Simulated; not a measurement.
Computed with an electronic-structure code on PBE0-D4/def2-TZVP structures; ΔE is electronic, products minus reactants. CCSD(T)/CBS is the MP2 limit (def2-TZVPP, def2-QZVPP) plus CCSD(T) − MP2 in def2-TZVPP, frozen cores. This one scheme is used for every species. Functionals use def2-TZVPP. B3LYP here is the variant with VWN-RPA as its local correlation; programs differ in this. For Se outer-core shells are correlated without core-valence functions, which leaves a few kJ/mol of doubt a bond. Scalar relativity is left out up to krypton. One conformer a species, not always the lowest.

`C=NC(C)(F)F` + H₂Se → `CC(F)(F)[SeH]` + `C=N`  (substitution at a C–N bond)

`C=NC(C)(F)F`:

Z-matrix (Å, degrees):
```
C
N 1 1.426
F 1 1.372 2 113.1
C 1 1.503 2 111.9 3 123.8
F 1 1.357 2 107.0 3 -115.4
C 2 1.258 1 119.3 3 -9.8
H 4 1.090 1 108.9 2 175.6
H 4 1.089 1 109.4 2 55.5
H 4 1.090 1 109.8 2 -64.4
H 6 1.089 2 118.3 1 -179.6
H 6 1.093 2 123.7 1 0.5
```

H₂Se:

Cartesian coordinates in Å:
```
Se -0.344 -0.273 0.525
H 0.930 0.443 0.393
H -0.586 -0.170 -0.918
```

`CC(F)(F)[SeH]`:

Cartesian coordinates in Å:
```
C -0.448 0.001 0.875
C 0.225 -0.489 -0.372
F -0.342 -1.648 -0.786
F 1.525 -0.763 -0.114
Se 0.093 0.727 -1.925
H 0.014 0.930 1.209
H -0.334 -0.758 1.653
H -1.505 0.176 0.682
H 0.771 1.823 -1.223
```

`C=N`:

Z-matrix (Å, degrees):
```
C
N 1 1.261
H 1 1.096 2 124.9
H 1 1.092 2 118.8 3 -180.0
H 2 1.021 1 111.0 3 -0.0
```

```json
{"level": "PBE-D4", "ΔE (eV)": "0.32"}
{"level": "B3LYP-D4", "ΔE (eV)": "0.37"}
{"level": "ωB97M-V", "ΔE (eV)": "0.40"}
{"level": "PBE0", "ΔE (eV)": "0.40"}
{"level": "CCSD/def2-TZVPP", "ΔE (eV)": "0.42"}
{"level": "MP2/def2-QZVPP", "ΔE (eV)": "0.36"}
{"level": "HF/CBS(def2)", "ΔE (eV)": "0.54"}
{"level": "CCSD/CBS(def2)", "ΔE (eV)": "0.39"}
```

Q: What does CCSD(T)/CBS give? (Estimate.)

A: The calculation gave: +0.37 eV. The listed levels differ from it by -0.05, 0.00, 0.03, 0.03, 0.05, -0.01, 0.17, 0.02 eV.

Largest T1 diagnostic among the species: 0.012.

In def2-TZVPP, CCSD(T) changes the Hartree–Fock value by −0.14 eV (the triples alone add −0.02 eV) and MP2 changes it by −0.16 eV. From PBE to PBE0 (25 % exact exchange), in def2-TZVPP and without D4, ΔE moves by +0.07 eV.

CCSD(T)/CBS has its own doubt, a few kJ/mol and more with outer-core shells, so smaller differences from it don't rank the levels.

Wall-clock times of runs on species here (3 to 11 atoms): PBE-D4/def2-TZVPP single point (4 runs), 0.8 to 2.5 s each on 2 to 4 threads; B3LYP-D4/def2-TZVPP single point (4 runs), 0.81 to 4.3 s each on 2 to 4 threads; wB97M-V/def2-TZVPP single point (4 runs), 1.8 to 9.5 s each on 2 to 4 threads; PBE0-D4/def2-TZVP vibrational analysis (3 runs), 4.5 to 83 s each on 2 to 4 threads; CCSD(T)/def2-QZVPP single point (2 runs), 7.5 to 21 s each on 2 threads; CCSD(T)/def2-TZVPP single point (4 runs), 1.4 s to 2.5 min each on 2 to 4 threads. They ran on various AMD EPYC and Intel Xeon processors (where recorded). Some hosts were shared with other jobs. The program was a development build.
